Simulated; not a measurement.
Born–Oppenheimer molecular dynamics of CH₈AlFOSi₂ (14 atoms, charge 0, multiplicity 1). It goes on from the last frame of an earlier run, with new velocities.

These are results of RHF/STO-3G, not measurements.

| Property | Result |
| --- | --- |
| ensemble | NVT, Langevin thermostat |
| time step | 1 fs |
| steps asked | 400 |
| set temperature | 50 K |
| friction | 0.01 /fs |
| seed | 559398 |

Frames 10 fs apart, positions in Å, forces in eV/Å.

Velocities at 230 fs (Å/ps):

```
O -0.36 0.67 1.99
Si -0.26 -0.14 -1.10
C -1.99 2.75 -0.33
Si 0.73 -0.12 0.97
F -0.87 -1.49 -1.52
Al 0.65 -0.35 0.48
H -3.10 5.25 -3.92
H 5.00 -5.42 2.38
H 4.17 -2.17 5.62
H 8.87 6.25 10.47
H 4.52 -3.75 -3.28
H 10.28 -5.87 -6.97
H 6.12 -2.58 9.03
H -6.13 -5.42 1.81
```

```xyz
14
Properties=species:S:1:pos:R:3:forces:R:3 time_fs=230 energy_less_start_eV=-0.084 T=36
O -0.081 1.035 1.153 0.46 -0.02 -0.13
Si -1.511 0.668 0.298 -0.59 -0.08 -0.49
C -0.958 -0.570 -1.000 -0.07 0.42 0.63
Si 0.882 -0.976 -0.780 0.25 -0.61 -0.63
F 1.463 -0.677 -2.292 0.11 -0.17 0.20
Al 1.645 0.369 0.925 -0.59 -0.07 0.32
H -0.163 1.696 1.857 -0.25 0.22 0.21
H -2.466 0.207 1.271 0.39 0.01 -0.21
H -1.974 1.942 -0.176 0.14 -0.32 0.00
H -1.121 -0.169 -1.994 -0.05 0.02 0.19
H -1.530 -1.481 -0.928 -0.27 0.10 0.05
H 0.886 -2.422 -0.638 0.11 0.56 -0.08
H 1.795 -0.247 2.258 0.28 -0.16 0.04
H 2.466 1.548 0.596 0.05 0.10 -0.09
14
Properties=species:S:1:pos:R:3:forces:R:3 time_fs=240 energy_less_start_eV=-0.114 T=49
O -0.083 1.044 1.177 -0.24 0.00 -0.17
Si -1.518 0.661 0.286 0.14 0.76 0.89
C -0.971 -0.539 -0.973 0.43 -0.74 -0.25
Si 0.889 -0.984 -0.789 -0.13 -0.30 -0.12
F 1.460 -0.693 -2.300 0.07 0.04 0.01
Al 1.643 0.361 0.939 -0.36 0.42 -0.33
H -0.234 1.749 1.837 0.21 -0.15 -0.06
H -2.409 0.141 1.279 0.03 0.17 -0.20
H -1.967 1.952 -0.174 0.02 -0.50 0.10
H -1.099 -0.100 -1.942 -0.03 0.18 -0.42
H -1.610 -1.413 -0.962 0.12 0.05 0.14
H 0.954 -2.425 -0.678 -0.19 0.41 0.05
H 1.926 -0.286 2.223 0.06 -0.21 0.33
H 2.443 1.559 0.569 -0.12 -0.14 0.02
14
Properties=species:S:1:pos:R:3:forces:R:3 time_fs=250 energy_less_start_eV=-0.095 T=32
O -0.096 1.044 1.193 0.52 -0.22 -0.07
Si -1.514 0.664 0.295 0.02 0.44 0.54
C -0.961 -0.537 -0.977 0.07 -0.27 0.49
Si 0.887 -0.991 -0.800 -0.36 0.14 0.60
F 1.467 -0.715 -2.299 0.19 0.03 -0.35
Al 1.629 0.354 0.947 -0.01 0.15 -0.66
H -0.190 1.738 1.869 -0.17 0.05 0.00
H -2.407 0.138 1.271 -0.08 0.02 0.02
H -2.026 1.913 -0.184 0.15 -0.14 0.11
H -1.082 -0.065 -1.924 -0.19 0.16 -0.80
H -1.651 -1.370 -0.940 0.35 -0.12 -0.20
H 0.891 -2.411 -0.658 0.01 -0.17 -0.01
H 2.043 -0.339 2.183 -0.26 0.03 0.19
H 2.422 1.548 0.538 -0.23 -0.11 0.13
14
Properties=species:S:1:pos:R:3:forces:R:3 time_fs=260 energy_less_start_eV=-0.121 T=40
O -0.091 1.043 1.203 0.03 -0.47 -0.29
Si -1.507 0.670 0.314 -0.18 -0.26 -0.49
C -0.949 -0.536 -1.003 -0.19 -0.12 0.76
Si 0.876 -0.997 -0.794 0.14 0.64 -0.37
F 1.485 -0.730 -2.300 0.07 -0.15 0.22
Al 1.610 0.343 0.934 0.12 0.42 0.15
H -0.214 1.708 1.897 0.01 0.20 0.21
H -2.445 0.171 1.261 0.06 -0.09 0.10
H -1.990 1.931 -0.144 0.08 -0.03 -0.06
H -1.113 -0.112 -1.970 0.01 0.43 -0.48
H -1.537 -1.443 -0.995 -0.22 0.21 0.32
H 0.827 -2.401 -0.635 0.14 -0.53 0.01
H 1.929 -0.304 2.229 -0.06 -0.03 -0.06
H 2.366 1.574 0.572 -0.03 -0.22 0.01
14
Properties=species:S:1:pos:R:3:forces:R:3 time_fs=270 energy_less_start_eV=-0.104 T=37
O -0.085 1.027 1.208 -0.48 0.36 0.23
Si -1.510 0.667 0.323 0.57 -0.18 -0.42
C -0.961 -0.524 -1.005 0.09 0.04 1.19
Si 0.862 -0.999 -0.795 0.30 0.36 -0.07
F 1.499 -0.748 -2.283 0.06 -0.03 -0.12
Al 1.599 0.344 0.922 0.06 0.11 0.58
H -0.202 1.702 1.912 0.11 -0.42 -0.40
H -2.431 0.162 1.281 -0.10 0.00 0.02
H -1.912 1.931 -0.159 -0.36 0.33 -0.06
H -1.101 -0.089 -1.972 -0.25 0.19 -0.42
H -1.586 -1.393 -0.927 -0.25 -0.29 -0.28
H 0.878 -2.409 -0.625 -0.11 -0.35 0.00
H 1.799 -0.306 2.251 0.27 0.06 -0.31
H 2.356 1.569 0.563 0.10 -0.18 0.05
14
Properties=species:S:1:pos:R:3:forces:R:3 time_fs=280 energy_less_start_eV=-0.099 T=36
O -0.102 1.012 1.206 0.18 0.26 0.07
Si -1.512 0.666 0.317 -0.56 -0.30 0.26
C -0.990 -0.516 -0.976 0.63 0.26 -0.83
Si 0.854 -0.997 -0.800 -0.33 0.08 0.69
F 1.506 -0.767 -2.266 0.19 0.16 -0.81
Al 1.589 0.351 0.920 0.25 -0.83 0.49
H -0.198 1.671 1.914 -0.11 0.08 0.09
H -2.456 0.148 1.246 0.05 0.03 0.18
H -1.998 1.897 -0.168 -0.03 0.51 -0.06
H -1.142 -0.030 -1.932 0.20 -0.01 0.02
H -1.654 -1.350 -0.996 -0.26 -0.66 0.22
H 0.879 -2.413 -0.635 -0.17 -0.18 0.05
H 1.881 -0.357 2.208 -0.08 0.26 -0.31
H 2.422 1.504 0.564 0.06 0.37 -0.05
14
Properties=species:S:1:pos:R:3:forces:R:3 time_fs=290 energy_less_start_eV=-0.135 T=52
O -0.123 1.017 1.205 0.28 -0.10 -0.03
Si -1.540 0.671 0.310 -0.27 -0.05 0.19
C -1.000 -0.525 -0.990 0.52 0.79 -0.60
Si 0.839 -0.998 -0.792 0.01 -0.32 -0.30
F 1.516 -0.778 -2.280 -0.29 -0.04 0.28
Al 1.582 0.350 0.927 0.21 -0.36 0.25
H -0.246 1.661 1.921 -0.01 0.13 0.14
H -2.456 0.169 1.279 -0.01 -0.03 -0.02
H -2.011 1.943 -0.129 0.06 -0.04 -0.07
H -1.126 -0.032 -1.957 -0.08 -0.42 0.36
H -1.628 -1.394 -0.977 -0.29 -0.22 -0.07
H 0.779 -2.432 -0.635 0.12 0.32 0.02
H 1.958 -0.362 2.178 -0.23 0.14 -0.06
H 2.384 1.536 0.582 -0.02 0.20 -0.11
14
Properties=species:S:1:pos:R:3:forces:R:3 time_fs=300 energy_less_start_eV=-0.086 T=29
O -0.133 1.020 1.206 -0.40 0.02 0.23
Si -1.575 0.681 0.310 0.94 0.02 -0.32
C -0.989 -0.522 -1.023 -0.85 0.29 0.16
Si 0.831 -1.000 -0.798 0.49 -0.29 -0.02
F 1.516 -0.787 -2.282 -0.20 -0.07 0.23
Al 1.579 0.347 0.934 -0.38 0.46 -0.46
H -0.258 1.648 1.951 0.06 -0.32 -0.42
H -2.458 0.162 1.310 -0.04 0.08 -0.31
H -1.998 1.980 -0.138 -0.11 -0.39 0.11
H -1.161 -0.111 -2.024 0.06 -0.07 0.68
H -1.613 -1.408 -0.948 0.09 0.17 -0.13
H 0.786 -2.436 -0.616 0.03 0.44 -0.09
H 1.897 -0.328 2.200 0.13 -0.06 0.26
H 2.255 1.615 0.545 0.19 -0.28 0.10
14
Properties=species:S:1:pos:R:3:forces:R:3 time_fs=310 energy_less_start_eV=-0.114 T=39
O -0.157 1.014 1.194 0.18 -0.06 0.19
Si -1.575 0.683 0.305 -0.41 -0.21 -0.60
C -1.005 -0.507 -1.016 -0.42 -0.34 -0.13
Si 0.836 -0.995 -0.816 -0.18 -0.01 0.64
F 1.502 -0.794 -2.286 0.15 0.13 -0.47
Al 1.568 0.348 0.932 -0.12 0.57 -0.64
H -0.272 1.613 1.952 -0.06 0.08 0.04
H -2.547 0.144 1.207 0.31 0.10 0.07
H -2.072 1.947 -0.161 0.27 -0.25 0.13
H -1.220 -0.065 -1.989 0.34 -0.14 0.31
H -1.618 -1.410 -0.970 0.17 0.49 0.07
H 0.819 -2.425 -0.638 -0.11 0.23 -0.02
H 1.872 -0.263 2.231 0.05 -0.21 0.26
H 2.317 1.585 0.541 -0.17 -0.37 0.13
14
Properties=species:S:1:pos:R:3:forces:R:3 time_fs=320 energy_less_start_eV=-0.115 T=38
O -0.167 1.007 1.196 0.13 0.09 -0.02
Si -1.577 0.670 0.287 -0.30 0.59 0.27
C -1.016 -0.499 -1.002 0.30 -0.83 -0.59
Si 0.841 -0.990 -0.811 -0.57 0.03 -0.21
F 1.496 -0.790 -2.310 -0.23 0.07 0.29
Al 1.548 0.353 0.926 0.12 -0.02 0.16
H -0.319 1.600 1.952 0.11 0.03 0.07
H -2.512 0.136 1.225 0.06 0.09 -0.02
H -2.027 1.959 -0.163 0.07 -0.37 0.13
H -1.108 -0.018 -1.965 -0.22 -0.05 -0.08
H -1.689 -1.365 -1.006 0.60 0.53 -0.10
H 0.769 -2.407 -0.663 0.11 -0.16 0.12
H 1.829 -0.285 2.228 -0.02 -0.15 0.06
H 2.394 1.513 0.573 -0.14 0.14 -0.07
14
Properties=species:S:1:pos:R:3:forces:R:3 time_fs=330 energy_less_start_eV=-0.122 T=43
O -0.161 0.998 1.211 -0.40 0.05 -0.28
Si -1.579 0.656 0.285 0.54 0.27 0.69
C -0.988 -0.496 -1.029 -0.69 -0.42 -0.26
Si 0.826 -0.992 -0.816 0.48 0.49 -0.18
F 1.491 -0.787 -2.317 -0.25 -0.13 0.45
Al 1.534 0.352 0.932 -0.10 -0.60 0.22
H -0.292 1.611 1.957 -0.04 -0.04 -0.06
H -2.483 0.147 1.266 -0.10 0.01 -0.22
H -1.989 1.946 -0.159 -0.20 -0.06 -0.03
H -1.121 0.010 -1.970 0.12 0.12 -0.28
H -1.641 -1.364 -1.085 0.22 0.24 0.18
H 0.772 -2.397 -0.609 0.02 -0.31 -0.08
H 1.760 -0.364 2.218 0.18 0.15 -0.17
H 2.310 1.549 0.587 0.23 0.24 0.01
14
Properties=species:S:1:pos:R:3:forces:R:3 time_fs=340 energy_less_start_eV=-0.092 T=37
O -0.174 0.990 1.219 -0.04 -0.36 -0.32
Si -1.568 0.641 0.302 -0.41 -0.40 -0.75
C -0.987 -0.491 -1.078 0.04 0.22 1.29
Si 0.822 -0.986 -0.820 0.13 0.45 0.35
F 1.472 -0.791 -2.297 0.38 0.10 -0.56
Al 1.532 0.351 0.933 0.14 -0.14 0.33
H -0.298 1.628 1.933 -0.08 0.34 0.38
H -2.538 0.156 1.226 0.17 -0.25 0.05
H -2.069 1.877 -0.172 0.10 0.38 -0.01
H -1.090 0.045 -2.003 -0.13 0.00 -0.33
H -1.601 -1.373 -1.115 -0.34 0.00 -0.17
H 0.793 -2.393 -0.634 -0.07 -0.37 0.10
H 1.831 -0.377 2.202 -0.01 0.19 -0.25
H 2.236 1.628 0.662 0.13 -0.16 -0.09
```

Of the whole run (400 fs, mean temperature of the second half 42 K): The mean temperature of the second half is 16 % below the set value. A run of 0.4 ps of so small a system gives no equilibrium averages. Limits of this set-up: minimal basis.

Time of the run: 6.7 min on 1 thread of Intel(R) Xeon(R) 6975P-C (Granite Rapids), on a shared host, peak memory 0.13 GiB.
